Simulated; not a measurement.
Reactions of C3H8SSi, SMILES `C=C[SiH](C)S`.

Calculated with an electronic-structure code (gas phase, PBE0-D4/def2-TZVP geometries, no zero-point term in ΔE). CBS: MP2 limit from def2 TZ/QZ plus the TZ coupled-cluster correction, frozen cores. This one scheme is used for every species. def2 core potentials past Kr. For Ge, Se, Sn outer-core shells are correlated without core-valence functions, which leaves a few kJ/mol of doubt a bond. Scalar relativity is left out up to krypton. Each species was taken in one conformer, which may not be the lowest. Close contacts that the SMILES don't draw, and that count in the energies: H···Al 1.96 Å in `[AlH2][SiH2][CH2][SnH3]`; Al···S 2.52 Å in `C[SiH](S)[SiH2][AlH2]`.

```tsv
reaction	CCSD/CBS(def2) (eV)	CCSD(T)/CBS(def2) (eV)
`C=C[SiH](C)S` + `OBF` → `C=C[SiH](C)O` + `FBS`	0.44	0.44
`C=C[SiH](C)S` + `[AlH2][SiH2][CH2][SnH3]` → `C[SiH](S)[SiH2][AlH2]` + `C=C[CH2][SnH3]`	0.09	0.06
`C=C[SiH](C)S` + `[SiH3]N[SiH](Cl)Cl` → `C[SiH](S)N[SiH3]` + `C=C[SiH](Cl)Cl`	0.03	0.03
`C=C[SiH](C)S` + `O[SiH3]` → `C=C[SiH](C)O[SiH3]` + H₂S	-0.59	-0.55
`C=C[SiH](C)S` + `[CH3][AlH][CH2][GeH3]` → `[CH3][AlH][SiH](C)S` + `C=C[CH2][GeH3]`	0.54	0.55
`C=C[SiH](C)S` + H₂Se → `C[SiH](S)[SeH]` + `C=C`	-0.64	-0.64
`C=C[SiH](C)S` + `CB(O[SiH3])O[SiH3]` → `C=C[SiH](C)O[SiH3]` + `CB(S)O[SiH3]`	0.06	0.06
`C=C[SiH](C)S` + NH₃ → `C[SiH](N)S` + `C=C`	-0.53	-0.50
`C=C[SiH](C)S` + H₂S → `C[SiH](S)S` + `C=C`	-0.61	-0.61
`C=C[SiH](C)S` → `C=CCS[SiH3]`	0.96	0.94
```

Largest T1 diagnostic: 0.014, for `FBS`.

Wall times of runs on species here (3 to 16 atoms): PBE0-D4/def2-TZVP relaxation (25 runs), 0.6 s to 1.8 min each on 2 to 4 threads, plus one NVIDIA H100 GPU for 3 of the runs; PBE0-D4/def2-TZVP vibrational analysis (18 runs), 2.9 s to 13 min each on 2 to 4 threads, plus one NVIDIA H100 GPU for one of the runs. They ran on various AMD EPYC, Arm Neoverse and Intel Xeon processors (where recorded). Some hosts and some GPUs were shared, so the times are rough. The program was a development build.
